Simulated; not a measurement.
An input meant for Rb₃H₂⁺ (charge 1, singlet; atoms displaced at random, 0.15 Å in each coordinate).

```yaml
crystal:
  periodic: [false, false, false]
  atoms:
    - {symbol: Rb, position_ang: [-4.624634, 1.746824, -0.057796]}
    - {symbol: Rb, position_ang: [0.071377, 0.533239, 0.336682]}
    - {symbol: Rb, position_ang: [4.379637, -2.580055, -0.353992]}
    - {symbol: H, position_ang: [2.524412, -1.107488, 0.101409]}
    - {symbol: H, position_ang: [-2.509534, 1.167901, 0.004585]}
basis:
  gaussian: {orbitals: def2-SVP, fitting: {mean_field: cc-pVTZ-jkfit}}
total_charge: 1
hamiltonian: {xc: {name: PBE0-DH}}
relax: {f_tol: 0.001, max_steps: 2}
```

```sh
$ dft run in.yaml --threads 4 --pin off --events-out ev --progress --plain --max-ram 3916MiB
```

It prints (some lines left out):

```
Functional definition: PBE0-DH
Error: [file] the basis set cc-pVTZ-JKFIT has no functions for Rb
```

In the def2 sets Rb takes a core potential; there is no spin–orbit coupling.

Time and hardware: the run behind this (5 atoms in its input) lasted 0.05 s of wall time on 4 threads of Arm Neoverse V2. The host was shared, and the program was a development build.
